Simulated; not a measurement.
The nuclear charge of neutral radium is varied continuously with 88 electrons held in [Rn] 7s2. Method: scalar-relativistic Kohn-Sham, r2SCAN, spin-unpolarised, spherical densities, finite nucleus; meta-GGA in the generalised Kohn-Sham scheme; Fermi nuclear charge, rms radius 5.7211 fm; computed with a radial shooting solver on a logarithmic mesh with Libxc functionals. By the Hellmann-Feynman theorem dE/dZ = E(electron-nucleus)/Z, the electronic potential at the nucleus (averaged over a nucleus of fixed radius). The scalar-relativistic energy here is not variational (the density holds large components alone), so the two differ by a part that grows with Z.

Z	E (hartree)	E(electron-nucleus)/Z (hartree)	HOMO	e(HOMO) (eV)	<r> HOMO (bohr)
87.8	-24821.9170	-710.587	7s	-2.333	5.076
88	-24965.9348	-713.222	7s	-3.325	4.815
88.2	-25110.4952	-715.862	7s	-4.391	4.599
88.4	-25255.5993	-718.506	7s	-5.523	4.414
88.6	-25401.2479	-721.154	7s	-6.717	4.253
88.8	-25547.4423	-723.808	7s	-7.967	4.111
89	-25694.1834	-726.466	7s	-9.273	3.985

The central difference of E at Z = 88 is -721.446 hartree, to compare with the third column; the second derivative is -13.6 hartree.

Timing: 7 timed runs behind this needed 0.14 s of wall time each, on one thread (processor not recorded).
